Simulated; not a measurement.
Tm4+, 65 electrons, occupied as [Kr] 4d10 4f11.5 5s2 5p5.5 (fractional occupations, a model configuration). All-electron calculation, scalar-relativistic Kohn-Sham, revPBE, spin-polarised, spherical densities, finite nucleus; open shells are filled with parallel spins first (spin-orbit coupling, left out, can overturn this in heavy ions); Fermi nuclear charge, rms radius 5.2256 fm. Program: a radial shooting solver on a logarithmic mesh with Libxc functionals.

Local quantities along the radius. ELF = 1/(1 + alpha^2) is the electron localisation function; alpha = (tau - tau_W)/tau_unif compares the Pauli kinetic energy density with that of the uniform gas (summed over spins); s = |grad rho|/(2 (3 pi^2)^(1/3) rho^(4/3)) is the reduced gradient. tau is taken from the large components.

r (bohr)	ELF	alpha	s
0.0008379	0.999	0.02330	0.9482
0.001118	0.999	0.02400	0.8160
0.001491	0.999	0.02542	0.7179
0.001988	0.999	0.02786	0.6478
0.002652	0.999	0.03188	0.6008
0.003536	0.999	0.03848	0.5741
0.004717	0.998	0.04970	0.5658
0.006291	0.995	0.06987	0.5760
0.008324	0.989	0.1077	0.6042
0.0111	0.965	0.1901	0.6517
0.01481	0.873	0.3813	0.7068
0.01975	0.607	0.8048	0.7181
0.02634	0.351	1.359	0.5784
0.03513	0.389	1.254	0.3443
0.04686	0.637	0.7543	0.2858
0.0625	0.742	0.5893	0.3865
0.08336	0.559	0.8874	0.4891
0.1112	0.341	1.390	0.3491
0.1483	0.570	0.8688	0.2168
0.1978	0.732	0.6050	0.3878
0.2638	0.407	1.207	0.5661
0.3518	0.320	1.457	0.2047
0.4692	0.696	0.6614	0.2521
0.6259	0.624	0.7758	0.4956
0.8281	0.358	1.338	0.5984
1.104	0.440	1.127	0.5421
1.473	0.600	0.8159	0.8284
1.965	0.406	1.210	1.669
2.621	0.068	3.703	4.065
3.495	0.002	24.37	13.56
4.662	0.000	434.3	68.31

On this mesh the ELF has minima near r = 0.030, 0.11, 0.30, 0.96 bohr, which separate the shells, and maxima near 0.062 (0.74), 0.20 (0.73), 0.54 (0.71), 1.5 (0.60).

Run time: the run behind this took 0.36 s (wall time) on one thread of Arm Neoverse N1. The host was shared with other jobs, which can slow a run.
